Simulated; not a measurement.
Reactions of CH₁₀BNSi₂, SMILES `CN([SiH3])B[SiH3]`.

Program: an electronic-structure code. Geometries: PBE0-D4/def2-TZVP. ΔE: electronic, gas phase. CBS: MP2 limit from def2 TZ/QZ plus the TZ coupled-cluster correction, frozen cores. This one scheme is used for every species. DFT in def2-TZVPP. B3LYP here is the variant with VWN-RPA as its local correlation; programs differ in this. One conformer a species, not always the lowest.

```
                                                             reaction  B3LYP-D4 (kcal/mol)
`CN([SiH3])B[SiH3]` + `C=C[SiH2]O` → `C=C[SiH2]O[SiH3]` + `CNB[SiH3]`                -19.5
      `CN([SiH3])B[SiH3]` + `N[SiH3]` → `[SiH3]BN[SiH3]` + `CN[SiH3]`                  1.1
    `CN([SiH3])B[SiH3]` + `CCB(O)S` → `CCB(S)O[SiH3]` + `BN(C)[SiH3]`                -26.0
        `CN([SiH3])B[SiH3]` + `N=C=CN` → `N=C=CNB[SiH3]` + `CN[SiH3]`                 -4.1
```

Problem. Give the CCSD(T)/CBS values in the same order. (An estimate is asked.)

Solution. Computed: -18.4, 2.1, -25.5, -3.2 kcal/mol.

Largest T1 diagnostic: 0.016, for `N=C=CNB[SiH3]`.

Wall-clock times of runs on species here: PBE0-D4/def2-TZVP vibrational analysis (8 runs), 15 s to 4 min each. They ran on 2 to 4 threads of Arm Neoverse V1 or Arm Neoverse V2 (where recorded). Some shared hosts; development build.
